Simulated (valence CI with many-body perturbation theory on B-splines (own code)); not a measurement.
Questions on Lr XXIII

Computed by relativistic CI+MBPT: three valence electrons over a frozen Dirac-Fock core [Xe] 4f14 5d10, radial functions for each j: 7 s, 7 p, 7 d, 7 f, 4 g, 2 h, with the one-electron correlation potential Σ1, the two-electron term Σ2, the three-electron term Σ3, Breit, model QED; selected CI, second order for the rest, scaled by the run's own slope (own B-spline code, finite nucleus).

No measured levels were compared; by estimate terms of the open shell hold to a few per cent of their energy, and close levels can change places; configurations with another count of f electrons can be misplaced by thousands of cm⁻¹. Excitations out of the core, of the other parity, are not computed and may begin above about 127 eV (a cautious bound); beyond it only levels of the ground parity were kept, without lifetimes.

Levels are named by their leading jj configuration (3d3/2^4 stands for four electrons in 3d with j = 3/2), which in mixed levels can hold well under half, so a name can repeat and another be missing.

Rates and lifetimes use the calculated energies. Strong lines usually hold to 10 to 20 %, long lifetimes can be off by a factor of two.

(1) What is the ground level?

(2) Name the longest-lived excited levels whose lifetime is computed, and their main decay.

(3) How well does LS coupling describe the low levels?

(4) Where does the other parity begin?

(5) Among levels below 1021100 cm⁻¹, which E1 lines absorb most strongly from the ground level?

Results:

(1) (5f5/2 6s^2) J=5/2, composition 99 % 5f 6s2 2F°, g = 0.855.

(2) (5f5/2^2 6s) J=1/2 at 131520 cm⁻¹ lives 266 ms, mostly by M1 to (5f5/2^2 6s) J=3/2; (5f5/2 5f7/2 6s) J=11/2 at 148240 cm⁻¹ lives 10.7 ms, mostly by M1 to (5f5/2 5f7/2 6s) J=9/2; (5f5/2 5f7/2 6s) J=13/2 at 137090 cm⁻¹ lives 6.21 ms, mostly by M1 to (5f5/2 5f7/2 6s) J=11/2.

(3) Among the lowest 20 levels the leading LS term, summed over configurations, holds 66 % on average. For single configurations the figures are 66 % in LS and 92 % in jj coupling. Terms mix most in the J = 3/2 level at 154510 cm⁻¹, where the leading one holds 32 %.

(4) At (5f5/2^2 6s) J=7/2, 82787 cm⁻¹.

(5) to (5f5/2 6s 6p3/2) J=7/2 at 15.06 nm, f = 0.719; to (5f5/2 6s 6p3/2) J=5/2 at 15.35 nm, f = 0.450; to (5f5/2 6s 6p3/2) J=3/2 at 15.01 nm, f = 0.301.

The calculation behind this needed 2 min of wall time on one thread of Intel Xeon at 2.3 GHz. The host was shared with other jobs.
